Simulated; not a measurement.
Input (B3LYP-D3(BJ)/def2-TZVP):

Input:
```yaml
crystal:
  periodic: [false, false, false]
  atoms:
    - {symbol: Al, position_ang: [-0.00000000, -0.00000000, -0.62737388]}
    - {symbol: N, position_ang: [0.00000000, 0.00000000, 1.16512291]}
basis:
  gaussian:
    orbitals: def2-TZVP
hamiltonian:
  xc: b3lyp
  dispersion: d3bj
magnetization: {spin_polarized: true, initial_magnetization: 2}
phonons: {temperatures: {t_min: 298.15, t_max: 298.15, t_step: 100}}
```

Output:

```
Functional definition: B3LYP
integrals: 0.01 GiB planned
414 factors; their error is unknown
mean field: 0.16 GiB planned
mean field evaluation 1: about -8074.1984 eV, gradient 4.2e1 eV
mean field evaluation 2: about -7970.6438 eV, gradient 9.5e1 eV
mean field evaluation 4: about -8083.7778 eV, gradient 8.5e0 eV
mean field evaluation 8: about -8084.2953 eV, gradient 1.1e-1 eV
mean field evaluation 16: about -8084.3071 eV, gradient 1.1e-3 eV
mean field -8084.30709338 eV, -297.0928059417 hartree, gradient 6.3e-6 eV, S^2 2.021388; 1 other end points of the search recorded, 0 dependent functions left out
the calculation of the forces begins
reference -8084.30725970 eV, -297.0928120536 hartree; 11, 9 occupied and 57, 59 virtual orbitals, 414 factors
these checks for a lower state are left out or cut short: stability, starts, cluster_reference, orbital_swaps, neighbouring_geometries, increment
integrals: 0.01 GiB planned
414 factors; their error is unknown
mean field: 0.16 GiB planned
mean field evaluation 32: about -8084.2954 eV, gradient 6.8e-2 eV
mean field -8084.30709339 eV, -297.0928059418 hartree, gradient 4.5e-7 eV, S^2 2.021389; 0 other end points of the search recorded, 0 dependent functions left out
the calculation of the forces begins
reference -8084.30725970 eV, -297.0928120536 hartree; 11, 9 occupied and 57, 59 virtual orbitals, 414 factors
these checks for a lower state are left out or cut short: stability, starts, cluster_reference, orbital_swaps, neighbouring_geometries, increment
integrals: 0.01 GiB planned
414 factors; their error is unknown
mean field: 0.16 GiB planned
mean field -8084.30709339 eV, -297.0928059418 hartree, gradient 4.5e-7 eV, S^2 2.021389; 0 other end points of the search recorded, 0 dependent functions left out
the calculation of the forces begins
reference -8084.30725970 eV, -297.0928120536 hartree; 11, 9 occupied and 57, 59 virtual orbitals, 414 factors
these checks for a lower state are left out or cut short: stability, starts, cluster_reference, orbital_swaps, neighbouring_geometries, increment
integrals: 0.01 GiB planned
414 factors; their error is unknown
mean field: 0.16 GiB planned
mean field -8084.30709339 eV, -297.0928059418 hartree, gradient 1.3e-6 eV, S^2 2.021389; 0 other end points of the search recorded, 0 dependent functions left out
the calculation of the forces begins
reference -8084.30725970 eV, -297.0928120536 hartree; 11, 9 occupied and 57, 59 virtual orbitals, 414 factors
these checks for a lower state are left out or cut short: stability, starts, cluster_reference, orbital_swaps, neighbouring_geometries, increment
integrals: 0.01 GiB planned
414 factors; their error is unknown
mean field: 0.16 GiB planned
mean field -8084.30709339 eV, -297.0928059418 hartree, gradient 1.3e-6 eV, S^2 2.021389; 0 other end points of the search recorded, 0 dependent functions left out
the calculation of the forces begins
reference -8084.30725970 eV, -297.0928120536 hartree; 11, 9 occupied and 57, 59 virtual orbitals, 414 factors
these checks for a lower state are left out or cut short: stability, starts, cluster_reference, orbital_swaps, neighbouring_geometries, increment
integrals: 0.01 GiB planned
414 factors; their error is unknown
mean field: 0.16 GiB planned
mean field evaluation 64: about -8084.3070 eV, gradient 2.9e-6 eV
mean field -8084.30703097 eV, -297.0928036479 hartree, gradient 2.9e-6 eV, S^2 2.021262; 0 other end points of the search recorded, 0 dependent functions left out
the calculation of the forces begins
reference -8084.30719724 eV, -297.0928097584 hartree; 11, 9 occupied and 57, 59 virtual orbitals, 414 factors
these checks for a lower state are left out or cut short: stability, starts, cluster_reference, orbital_swaps, neighbouring_geometries, increment
integrals: 0.01 GiB planned
414 factors; their error is unknown
mean field: 0.16 GiB planned
mean field -8084.30703838 eV, -297.0928039204 hartree, gradient 2.6e-6 eV, S^2 2.021516; 0 other end points of the search recorded, 0 dependent functions left out
the calculation of the forces begins
reference -8084.30720473 eV, -297.0928100336 hartree; 11, 9 occupied and 57, 59 virtual orbitals, 414 factors
these checks for a lower state are left out or cut short: stability, starts, cluster_reference, orbital_swaps, neighbouring_geometries, increment
integrals: 0.01 GiB planned
414 factors; their error is unknown
mean field: 0.16 GiB planned
mean field -8084.30709339 eV, -297.0928059418 hartree, gradient 4.5e-7 eV, S^2 2.021389; 0 other end points of the search recorded, 0 dependent functions left out
the calculation of the forces begins
reference -8084.30725970 eV, -297.0928120536 hartree; 11, 9 occupied and 57, 59 virtual orbitals, 414 factors
these checks for a lower state are left out or cut short: stability, starts, cluster_reference, orbital_swaps, neighbouring_geometries, increment
integrals: 0.01 GiB planned
414 factors; their error is unknown
mean field: 0.16 GiB planned
mean field -8084.30709339 eV, -297.0928059418 hartree, gradient 4.5e-7 eV, S^2 2.021389; 0 other end points of the search recorded, 0 dependent functions left out
the calculation of the forces begins
reference -8084.30725970 eV, -297.0928120536 hartree; 11, 9 occupied and 57, 59 virtual orbitals, 414 factors
these checks for a lower state are left out or cut short: stability, starts, cluster_reference, orbital_swaps, neighbouring_geometries, increment
integrals: 0.01 GiB planned
414 factors; their error is unknown
mean field: 0.16 GiB planned
mean field -8084.30709339 eV, -297.0928059418 hartree, gradient 1.3e-6 eV, S^2 2.021389; 0 other end points of the search recorded, 0 dependent functions left out
the calculation of the forces begins
reference -8084.30725970 eV, -297.0928120536 hartree; 11, 9 occupied and 57, 59 virtual orbitals, 414 factors
these checks for a lower state are left out or cut short: stability, starts, cluster_reference, orbital_swaps, neighbouring_geometries, increment
integrals: 0.01 GiB planned
414 factors; their error is unknown
mean field: 0.16 GiB planned
mean field evaluation 96: about -8084.3071 eV, gradient 4.5e-2 eV
mean field -8084.30709339 eV, -297.0928059418 hartree, gradient 1.3e-6 eV, S^2 2.021389; 0 other end points of the search recorded, 0 dependent functions left out
the calculation of the forces begins
reference -8084.30725970 eV, -297.0928120536 hartree; 11, 9 occupied and 57, 59 virtual orbitals, 414 factors
these checks for a lower state are left out or cut short: stability, starts, cluster_reference, orbital_swaps, neighbouring_geometries, increment
integrals: 0.01 GiB planned
414 factors; their error is unknown
mean field: 0.16 GiB planned
mean field -8084.30703838 eV, -297.0928039204 hartree, gradient 2.6e-6 eV, S^2 2.021516; 0 other end points of the search recorded, 0 dependent functions left out
the calculation of the forces begins
reference -8084.30720473 eV, -297.0928100336 hartree; 11, 9 occupied and 57, 59 virtual orbitals, 414 factors
these checks for a lower state are left out or cut short: stability, starts, cluster_reference, orbital_swaps, neighbouring_geometries, increment
integrals: 0.01 GiB planned
414 factors; their error is unknown
mean field: 0.16 GiB planned
mean field -8084.30703097 eV, -297.0928036479 hartree, gradient 2.9e-6 eV, S^2 2.021262; 0 other end points of the search recorded, 0 dependent functions left out
the calculation of the forces begins
reference -8084.30719724 eV, -297.0928097584 hartree; 11, 9 occupied and 57, 59 virtual orbitals, 414 factors
Total energy: -8084.35761950 eV, -297.0946627424 hartree
Atom 0 at    -0.000000    -0.000000    -0.627374 Å, force    -0.000000    -0.000000    -0.000441 eV/Å
Atom 1 at     0.000000     0.000000     1.165123 Å, force     0.000000     0.000000     0.000441 eV/Å
Dipole moment:     0.000000    -0.000000    -0.569487 e Å
Vibrations: 744.44 cm⁻¹, zero-point energy 0.046149 eV
```
